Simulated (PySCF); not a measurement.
C₂H₅ClOSi, SMILES C=C[Si@H](O)Cl. Heavy atoms are numbered as in [CH2:1]=[CH:2][Si@H:3]([OH:4])[Cl:5]. Hydrogens are named by the atom that carries them.

Geometry: PBE-D3(BJ)/def2-SVP. The structure was generated by enumeration; whether it is a known compound was not checked. Other conformers were not sampled.

These are PySCF with PBE/def2-TZVP values and carry that method's errors.

ESP charges are fitted to the potential on shells at 1.4 to 2.0 van der Waals radii. Atomic charges (e), one atom of each kind:

| atom | Mulliken | IAO | meta-Löwdin | Löwdin | ESP fit |
|---|---|---|---|---|---|
| C1 (CH2) | -0.25 | -0.27 | -0.21 | -0.20 | -0.29 |
| C2 (CH) | -0.21 | -0.45 | -0.37 | -0.31 | -0.21 |
| Si3 (SiH) | 0.51 | 1.10 | 0.96 | -0.13 | 0.34 |
| O4 (OH) | -0.48 | -0.76 | -0.71 | -0.11 | -0.54 |
| Cl5 | -0.24 | -0.33 | -0.31 | 0.20 | -0.17 |
| H on C1 | 0.13 | 0.15 | 0.12 | 0.13 | 0.16 |
| H on C2 | 0.12 | 0.16 | 0.13 | 0.14 | 0.15 |
| H on Si3 | -0.02 | -0.12 | -0.09 | -0.02 | 0.01 |
| H on O4 | 0.31 | 0.36 | 0.35 | 0.18 | 0.40 |

Computed Mayer and Wiberg (Löwdin basis) orders of the bonds:
```
bond     Mayer  Wiberg
-------  -----  ------
C1–C2     1.91    2.20
C2–Si3    0.98    1.12
Si3–O4    1.23    1.68
Si3–Cl5   1.14    1.77
```
